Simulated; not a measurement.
All-electron atom: Pu II in [Rn] 5f6 7p1 (not the ground configuration). All-electron calculation, scalar-relativistic Kohn-Sham, r2SCAN, spin-unpolarised, spherical densities, finite nucleus; meta-GGA in the generalised Kohn-Sham scheme; Fermi nuclear charge, rms radius 5.8948 fm. Program: a radial shooting solver on a logarithmic mesh with Libxc functionals.

X-ray form factor f0, the Fourier transform of the density (f0(0) = 93):

sin(theta)/lambda (1/angstrom),f0 (electrons)
0.05,91.528
0.1,88.139
0.15,83.967
0.2,79.385
0.25,74.737
0.3,70.334
0.4,62.720
0.5,56.525
0.6,51.301
0.8,42.831
1,36.380
1.25,30.168
1.5,25.192
2,18.198

Run time: the calculation behind this took 0.17 s of wall time on one thread (processor not recorded).
